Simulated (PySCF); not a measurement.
Intended: C4H16In2N2, singlet, at a GFN2-xTB geometry (such geometries of metal compounds can be far from the true shape) (all electrons, no relativity), HF/3-21G (PySCF).

The PySCF input:
```python
from pyscf import gto, scf

mol = gto.Mole()
mol.atom = '''
    In    1.669625    0.014061   -0.041469
    In   -1.669625   -0.014061    0.041469
    N    -0.012786    1.513279   -0.001651
    H    -0.035790    2.125453   -0.814481
    H    -0.000143    2.127526    0.809840
    C     2.430505   -0.002073    2.037823
    H     3.034121   -0.889919    2.217143
    H     1.574424   -0.007726    2.711384
    H     3.037554    0.879344    2.235290
    C     2.325971    0.042131   -2.155960
    H     2.937219   -0.829025   -2.383686
    H     2.904912    0.939937   -2.364651
    H     1.437536    0.033092   -2.786192
    N     0.012786   -1.513279    0.001651
    H    -0.004533   -2.127565   -0.809724
    H     0.040466   -2.125413    0.814364
    C    -2.326391    0.007528    2.155906
    H    -2.922836   -0.873333    2.385543
    H    -2.920423    0.895877    2.362648
    H    -1.437941    0.014878    2.786140
    C    -2.430085   -0.047587   -2.037769
    H    -3.018610   -0.945895   -2.215140
    H    -1.574018   -0.040244   -2.711332
    H    -3.051937    0.823014   -2.237147
'''
mol.basis = '3-21g'
mol.charge = 0
mol.spin = 0
mol.verbose = 4
mol.build()

mf = scf.RHF(mol)
mf.max_cycle = 3
mf.kernel()
```

The log (banner, timings and long lists left out):

```
[INPUT] 13 H      1.437536000000   0.033092000000  -2.786192000000 AA    2.716549334203   0.062534816914  -5.265139810454 Bohr   0.0
[INPUT] 14 N      0.012786000000  -1.513279000000   0.001651000000 AA    0.024162038229  -2.859682860056   0.003119937832 Bohr   0.0
[INPUT] 15 H     -0.004533000000  -2.127565000000  -0.809724000000 AA   -0.008566128523  -4.020515162210  -1.530156596487 Bohr   0.0
[INPUT] 16 H      0.040466000000  -2.125413000000   0.814364000000 AA    0.076469657357  -4.016448471590   1.538924925705 Bohr   0.0
[INPUT] 17 C     -2.326391000000   0.007528000000   2.155906000000 AA   -4.396241848653   0.014225858266   4.074071890307 Bohr   0.0
[INPUT] 18 H     -2.922836000000  -0.873333000000   2.385543000000 AA   -5.523359547019  -1.650360185545   4.508022928373 Bohr   0.0
[INPUT] 19 H     -2.920423000000   0.895877000000   2.362648000000 AA   -5.518799637881   1.692962171297   4.464757648751 Bohr   0.0
[INPUT] 20 H     -1.437941000000   0.014878000000   2.786140000000 AA   -2.717314673283   0.028115345281   5.265041544696 Bohr   0.0
[INPUT] 21 C     -2.430085000000  -0.047587000000  -2.037769000000 AA   -4.592195109414  -0.089926397090  -3.850825315129 Bohr   0.0
[INPUT] 22 H     -3.018610000000  -0.945895000000  -2.215140000000 AA   -5.704346176873  -1.787482492595  -4.186007927569 Bohr   0.0
[INPUT] 23 H     -1.574018000000  -0.040244000000  -2.711332000000 AA   -2.974462935136  -0.076050138157  -5.123674912769 Bohr   0.0
[INPUT] 24 H     -3.051937000000   0.823014000000  -2.237147000000 AA   -5.767325079427   1.555271056683  -4.227595130392 Bohr   0.0

nuclear repulsion = 1579.32689068949
number of shells = 88
number of NR pGTOs = 300
number of NR cGTOs = 148
basis = 3-21g
ecp = {}

******** <class 'pyscf.scf.hf.RHF'> ********
method = RHF
initial guess = minao
damping factor = 0
level_shift factor = 0
DIIS = <class 'pyscf.scf.diis.CDIIS'>
diis_start_cycle = 1
diis_space = 8
diis_damp = 0
SCF conv_tol = 1e-09
SCF conv_tol_grad = None
SCF max_cycles = 3
direct_scf = True
direct_scf_tol = 1e-13
Set gradient conv threshold to 3.16228e-05
Initial guess from minao.
init E= -11674.0259982215
  HOMO = -0.295659316867584  LUMO = -0.0183562725927127  gap/eV = 7.54580
cycle= 1 E= -11697.7212841352  delta_E= -23.7  |g|= 0.48  |ddm|= 4.18
  HOMO = -0.309524312314098  LUMO = 0.130881839489235  gap/eV = 11.98406
cycle= 2 E= -11697.804710968  delta_E= -0.0834  |g|= 0.14  |ddm|= 0.788
  HOMO = -0.348157634960338  LUMO = 0.114588128895354  gap/eV = 12.59195
cycle= 3 E= -11697.8111076866  delta_E= -0.0064  |g|= 0.07  |ddm|= 0.306
SCF not converged.
SCF energy = -11697.8111076866
```

Problem. Find the mistake and give the fix.

Solution. max_cycle is too small for the SCF. The run doesn't converge: `SCF not converged.`. Mend: leave the default of 50.
```diff
 mf = scf.RHF(mol)
-mf.max_cycle = 3
 mf.kernel()
```
The mended run converges to -11697.81240 Eh.
